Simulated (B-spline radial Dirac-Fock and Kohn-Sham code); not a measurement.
Compton profile of Cf¹⁹⁺

System: Cf¹⁹⁺, configuration 1s2 2s2 2p6 3s2 3p6 3d10 4s2 4p6 4d10 4f14 5s2 5p6 5d10 6s1.

These are calculated numbers from a B-spline atomic structure program; the model is the impulse approximation on Dirac-Fock densities. pz is in atomic units of momentum; subshell profiles are per electron, for a selection of subshells; open shells are spread over both j values by their weights.

```csv
pz,J total,J 2p1/2,J 3p3/2,J 4d5/2,J 6s1/2
0,5.158,0.0115,0.0350,0.0546,0.336
0.2,5.145,0.0115,0.0350,0.0546,0.326
0.29,5.130,0.0115,0.0350,0.0546,0.316
0.41,5.103,0.0115,0.0350,0.0546,0.298
0.58,5.051,0.0115,0.0350,0.0546,0.265
0.82,4.959,0.0115,0.0350,0.0546,0.210
1.2,4.787,0.0115,0.0350,0.0546,0.128
1.6,4.591,0.0115,0.0350,0.0545,0.0733
2.3,4.193,0.0115,0.0349,0.0544,0.0513
3.3,3.452,0.0115,0.0347,0.0537,0.0400
4.7,2.535,0.0115,0.0340,0.0501,0.0108
6.7,1.884,0.0115,0.0315,0.0380,0.00760
9.5,1.272,0.0114,0.0253,0.0176,0.00180
13,0.7613,0.0112,0.0156,0.00473,0.00105
19,0.3778,0.0105,0.00462,0.00232,0.000274
27,0.1796,0.00870,0.00158,0.00157,0.000101
39,0.07332,0.00560,0.00137,0.000388,4.39e-05
55,0.02900,0.00266,0.000612,5.24e-05,5.42e-06
78,0.01113,0.000879,0.000140,4.32e-06,3.04e-06
```

J(0) = 5.158. The 5d5/2 subshell gives the largest part, 14 %.

Mean momentum ⟨p⟩ by subshell (a.u.): 1s1/2 127, 2s1/2 44.8, 2p1/2 57.8, 2p3/2 44.5, 3s1/2 21.9, 3p1/2 26.1, 3p3/2 22.1, 3d3/2 26.5, 3d5/2 25.4, 4s1/2 11.8, 4p1/2 13.3, 4p3/2 11.7, 4d3/2 13.2, 4d5/2 12.8, 4f5/2 14.1, 4f7/2 13.9, 5s1/2 6.23, 5p1/2 6.76, 5p3/2 6.08, 5d3/2 6.45, 5d5/2 6.25, 6s1/2 3.77.
